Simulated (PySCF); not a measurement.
C₂HBr₂Cl, SMILES Cl/C(Br)=C\Br. Atoms are numbered in the order given.

```xyz
6

Cl    -1.8388    -0.2338     0.0000
C     -0.1454    -0.4610     0.0000
Br     0.4428    -2.2470     0.0000
C      0.7495     0.5338     0.0000
Br     0.2947     2.3388     0.0000
H      1.8193     0.3228     0.0000
```
Charge 0, spin multiplicity 1.

Coordinates come from a PBE0-D3(BJ)/def2-SVP optimisation.

Computed with PySCF with PBE/def2-TZVP.

Atomic charges (e):

```csv
atom,meta-Löwdin,IAO,Mulliken,Löwdin
Cl1,0.03,0.05,-0.02,0.45
C2,-0.06,-0.13,0.03,-0.81
Br3,0.03,0.07,-0.02,0.37
C4,-0.19,-0.27,-0.15,-0.51
Br5,0.04,0.08,0.00,0.36
H6,0.16,0.19,0.16,0.14
```

Question: Give the Mayer and Wiberg (Löwdin basis) orders of the bonds. (The exact figures need the calculation; the answer reports its results.)

Answer: 
```csv
bond,Mayer,Wiberg
Cl1–C2,1.20,1.79
C2–Br3,1.09,1.65
C2–C4,1.76,2.06
C4–Br5,1.14,1.71
C4–H6,0.93,0.85
```
